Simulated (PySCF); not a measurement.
PySCF was given this input:
```python
from pyscf import gto, scf, dft

mol = gto.Mole()
mol.atom = '''
    C    -1.874005   -0.074415    0.259266
    C    -0.479674   -0.523144   -0.153579
    N     0.484968    0.532568    0.091661
    C     1.838812    0.155772   -0.251606
    H    -2.129173    0.850176   -0.251081
    H    -2.606847   -0.834892    0.002449
    H    -1.917267    0.100445    1.332520
    H    -0.218663   -1.459618    0.374707
    H    -0.462663   -0.735245   -1.227576
    H     0.443269    0.803098    1.070759
    H     2.508141    0.981452   -0.016887
    H     1.885845   -0.036069   -1.324249
    H     2.191792   -0.746607    0.273242
'''
mol.basis = 'cc-pvdz'
mol.charge = 0
mol.spin = 0
mol.verbose = 4
mol.build()

mf = dft.RKS(mol)
mf.xc = 'b3lyp'
mf.kernel()
```

Problem. What does this run give for the Mulliken (on the basis functions themselves) charges in atom order, total energy, HOMO energy, dipole moment, HOMO-LUMO gap, number of basis functions?

Solution. 
| Item | Value |
|---|---|
| Mulliken (on the basis functions themselves) charges in atom order | C1 -0.01, C2 0.04, N3 -0.22, C4 0.07, H5 0.02, H6 0.01, H7 0.01, H8 -0.02, H9 0.01, H10 0.07, H11 0.01, H12 0.02, H13 -0.01 |
| total energy | -174.4828 Eh |
| HOMO energy | -5.86 eV |
| dipole moment | 0.78 D |
| HOMO-LUMO gap | 7.51 eV |
| number of basis functions | 101 |
